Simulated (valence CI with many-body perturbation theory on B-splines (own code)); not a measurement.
**Energy levels of Mt XCV**

Level of theory: relativistic CI+MBPT: five valence electrons over a frozen Dirac-Fock core [Ne], a basis of 9 s, 9 p, 8 d, 6 f, 3 g, 1 h functions for each j, with the one-electron correlation potential Σ1 (screened to all orders), the two-electron term Σ2, the three-electron term Σ3, Breit, model QED; selected single and double excitations, second order for the rest (own B-spline code, finite nucleus).

No measured spectrum was set against this ion. As an estimate, large intervals hold to a few tenths of a per cent, small ones and those within an open d or f shell to about a per cent. Among the levels kept, up to 620 cm⁻¹ of a level comes from second order outside the variational space, and about a tenth of that is noise between levels of different J, which matters for small intervals.

Levels 1 to 45 of 53, with energies above the lowest level, (3s^2 3p1/2^2 3p3/2) J=3/2. "Leading %" is the weight of the configuration and term that name the level; weights of strongly mixed levels are sums over their largest components and can fall short. In the jj column 3d3/2^4 stands for four electrons in 3d with j = 3/2. Lifetimes count E1, E2, E3, M1 and M2 decay at the calculated energies, and are blank where another channel may lead or the interval is too uncertain; long ones can be off by a factor of two.

```
No.  Configuration  Term    J  E (Ry)  Leading %  Lifetime   Second component                      Leading jj
  1         3s²3p³   ²P°  3/2    0.00         50              28 % 3s²3p³ ²D°      3s^2 3p1/2^2 3p3/2 (100 %)
  2       3s²3p²3d    ²D  3/2   28.07         44   31.4 ps   32 % 3s²3p²3d ⁴F      3s^2 3p1/2^2 3d3/2 (100 %)
  3       3s²3p²3d    ²D  5/2   65.12         37    372 fs   18 % 3s²3p²3d ⁴D      3s^2 3p1/2^2 3d5/2 (100 %)
  4         3s²3p³   ⁴S°  3/2  186.08         55   7.37 ps    44 % 3s²3p³ ²D°      3s^2 3p1/2 3p3/2^2 (100 %)
  5         3s²3p³   ²D°  5/2  187.25        100   11.1 ps                         3s^2 3p1/2 3p3/2^2 (100 %)
  6         3s²3p³   ²P°  1/2  189.22        100   11.6 ps                         3s^2 3p1/2 3p3/2^2 (100 %)
  7          3s3p⁴    ⁴P  5/2  210.39         62   79.3 fs      30 % 3s3p⁴ ²D       3s 3p1/2^2 3p3/2^2 (92 %)
  8       3s²3p²3d    ⁴F  3/2  212.67         24   95.0 fs   20 % 3s²3p²3d ²P   3s^2 3p1/2 3p3/2 3d3/2 (64 %)
  9       3s²3p²3d    ⁴F  5/2  213.48         47   7.78 ps   41 % 3s²3p²3d ²F   3s^2 3p1/2 3p3/2 3d3/2 (97 %)
 10       3s²3p²3d    ⁴D  1/2  213.65         40   85.3 fs      26 % 3s3p⁴ ²S   3s^2 3p1/2 3p3/2 3d3/2 (60 %)
 11       3s²3p²3d    ⁴D  1/2  214.29         40    204 fs      24 % 3s3p⁴ ²S   3s^2 3p1/2 3p3/2 3d3/2 (63 %)
 12       3s²3p²3d    ²D  3/2  214.42         23   68.4 fs   22 % 3s²3p²3d ⁴D   3s^2 3p1/2 3p3/2 3d3/2 (74 %)
 13       3s²3p²3d    ²G  7/2  214.76         58   54.3 ps   25 % 3s²3p²3d ²F  3s^2 3p1/2 3p3/2 3d3/2 (100 %)
 14       3s²3p²3d    ²D  5/2  219.05         37   7.43 fs   24 % 3s²3p²3d ²F   3s^2 3p1/2 3p3/2 3d3/2 (95 %)
 15       3s²3p²3d    ²P  1/2  220.96         31   4.93 fs   25 % 3s²3p²3d ⁴P   3s^2 3p1/2 3p3/2 3d3/2 (77 %)
 16       3s²3p²3d    ²D  3/2  221.58         22   3.27 fs      21 % 3s3p⁴ ²P   3s^2 3p1/2 3p3/2 3d3/2 (61 %)
 17        3s3p³3d   ⁴D°  5/2  238.05         28   1.85 ps   15 % 3s3p³3d ⁶D°   3s 3p1/2^2 3p3/2 3d3/2 (97 %)
 18        3s3p³3d   ⁴D°  3/2  238.23         29    362 fs   17 % 3s3p³3d ⁶D°   3s 3p1/2^2 3p3/2 3d3/2 (97 %)
 19        3s3p³3d   ⁴P°  1/2  238.67         47   1.81 ps   23 % 3s3p³3d ⁶D°   3s 3p1/2^2 3p3/2 3d3/2 (99 %)
 20        3s3p³3d   ²F°  7/2  239.44         28   2.98 ps   21 % 3s3p³3d ⁴F°   3s 3p1/2^2 3p3/2 3d3/2 (99 %)
 21        3s3p³3d   ²D°  3/2  241.15         19   67.0 fs   11 % 3s3p³3d ⁴D°   3s 3p1/2^2 3p3/2 3d3/2 (79 %)
 22       3s²3p3d²   ⁴G°  5/2  241.21         32    137 fs  24 % 3s²3p3d² ²F°       3s^2 3p1/2 3d3/2^2 (64 %)
 23        3s3p³3d   ⁴D°  1/2  242.72         35   26.3 fs   25 % 3s3p³3d ²P°   3s 3p1/2^2 3p3/2 3d3/2 (77 %)
 24        3s3p³3d   ²F°  5/2  244.61         20   6.47 fs  17 % 3s²3p3d² ⁴G°   3s 3p1/2^2 3p3/2 3d3/2 (66 %)
 25       3s²3p²3d    ⁴D  7/2  248.91         48   11.7 ps   36 % 3s²3p²3d ⁴F  3s^2 3p1/2 3p3/2 3d5/2 (100 %)
 26       3s²3p3d²   ²P°  1/2  249.38         39   5.13 fs  27 % 3s²3p3d² ⁴D°       3s^2 3p1/2 3d3/2^2 (77 %)
 27       3s²3p3d²   ²D°  3/2  250.21         33   3.34 fs  24 % 3s²3p3d² ⁴F°       3s^2 3p1/2 3d3/2^2 (76 %)
 28       3s²3p²3d    ²G  9/2  250.25         66   96.7 ps   34 % 3s²3p²3d ⁴F  3s^2 3p1/2 3p3/2 3d5/2 (100 %)
 29       3s²3p²3d    ²P  3/2  250.61         48    446 fs   22 % 3s²3p²3d ⁴P  3s^2 3p1/2 3p3/2 3d5/2 (100 %)
 30       3s²3p²3d    ²F  5/2  251.03         41    514 fs   24 % 3s²3p²3d ²D  3s^2 3p1/2 3p3/2 3d5/2 (100 %)
 31       3s²3p²3d    ⁴P  5/2  252.75         42    190 fs   38 % 3s²3p²3d ²D   3s^2 3p1/2 3p3/2 3d5/2 (99 %)
 32       3s²3p²3d    ²F  7/2  253.28         70    220 fs   17 % 3s²3p²3d ⁴F  3s^2 3p1/2 3p3/2 3d5/2 (100 %)
 33       3s²3p²3d    ²D  3/2  254.42         59    311 fs   23 % 3s²3p²3d ²P  3s^2 3p1/2 3p3/2 3d5/2 (100 %)
 34       3s²3p²3d    ²P  1/2  254.65         54    251 fs   39 % 3s²3p²3d ²S   3s^2 3p1/2 3p3/2 3d5/2 (99 %)
 35       3s3p²3d²    ⁴F  3/2  266.99         44   4.68 ps   22 % 3s3p²3d² ⁶G      3s 3p1/2^2 3d3/2^2 (100 %)
 36       3s3p²3d²    ⁴F  5/2  268.28         21   2.84 ps   11 % 3s3p²3d² ²F      3s 3p1/2^2 3d3/2^2 (100 %)
 37       3s3p²3d²    ⁴P  1/2  271.01         42   3.81 ps   18 % 3s3p²3d² ²P       3s 3p1/2^2 3d3/2^2 (99 %)
 38        3s3p³3d   ⁴F°  9/2  273.14         52   8.92 ps   24 % 3s3p³3d ⁶D°   3s 3p1/2^2 3p3/2 3d5/2 (99 %)
 39        3s3p³3d   ²D°  5/2  275.40         29   88.4 fs   21 % 3s3p³3d ⁴D°   3s 3p1/2^2 3p3/2 3d5/2 (96 %)
 40        3s3p³3d   ⁴D°  7/2  276.23         33    227 fs   26 % 3s3p³3d ²F°   3s 3p1/2^2 3p3/2 3d5/2 (94 %)
 41        3s3p³3d   ²D°  3/2  276.83         35    112 fs   15 % 3s3p³3d ⁴D°   3s 3p1/2^2 3p3/2 3d5/2 (92 %)
 42        3s3p³3d   ²F°  7/2  277.62         24   31.2 fs   16 % 3s3p³3d ⁴D°   3s 3p1/2^2 3p3/2 3d5/2 (75 %)
 43       3s²3p3d²   ⁴F°  5/2  278.63         26    235 fs  16 % 3s²3p3d² ⁴D°   3s^2 3p1/2 3d3/2 3d5/2 (76 %)
 44       3s²3p3d²   ⁴G°  7/2  278.77         44    151 fs  14 % 3s²3p3d² ²G°   3s^2 3p1/2 3d3/2 3d5/2 (90 %)
 45        3s3p³3d   ²P°  1/2  279.42         31    301 fs   18 % 3s3p³3d ⁴D°   3s 3p1/2^2 3p3/2 3d5/2 (78 %)
```

The ionisation energy to 3s²3p² ³P0 of the next ion comes out as 15139 eV (NIST: 15100 ± 400 eV (theoretical)). All 53 levels together are meant to be complete up to 290.79 Ry.

The run behind this took 2.6 min (wall time) on one thread of Arm Neoverse V2. The host was shared, so the time is rough.
